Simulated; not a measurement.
Task: All-electron atom: neutral flerovium in [Rn] 5f14 6d8 7s2 7p4 (a chosen configuration; the ground configuration is not known). Method: Dirac Kohn-Sham, PBE, spin-unpolarised, spherical densities, point nucleus; open shells fill j = l - 1/2 first; computed with a radial shooting solver on a logarithmic mesh with Libxc functionals.

Spin-orbit splittings of the eigenvalues, e(l+1/2) - e(l-1/2), with zeta = 2 splitting/(2l+1) and mean radii in bohr:

shell  occ.  splitting (eV)  zeta (eV)  <r> j=l-1/2  <r> j=l+1/2
2p        6           12110       8072      0.02983      0.04370
3p        6            2940       1960      0.09506       0.1198
3d       10           485.4      194.2       0.1020       0.1086
4p        6           842.6      561.7       0.2167       0.2616
4d       10           131.9      52.77       0.2528       0.2644
4f       14           39.03      11.15       0.2435       0.2489
5p        6               ?          ?       0.4431       0.5304
5d       10           33.77      13.51       0.5585       0.5838
5f       14           7.369      2.105       0.6663       0.6819
6p        6           53.65      35.77       0.9360        1.158
6d        8           4.649      1.859        1.444        1.542
7p        4           5.378      3.586        2.499        3.535

Estimate the 5p splitting.

Result: 244.2 eV (zeta = 162.8 eV).

The calculation behind this took 0.2 s of wall time on one thread (processor not recorded).
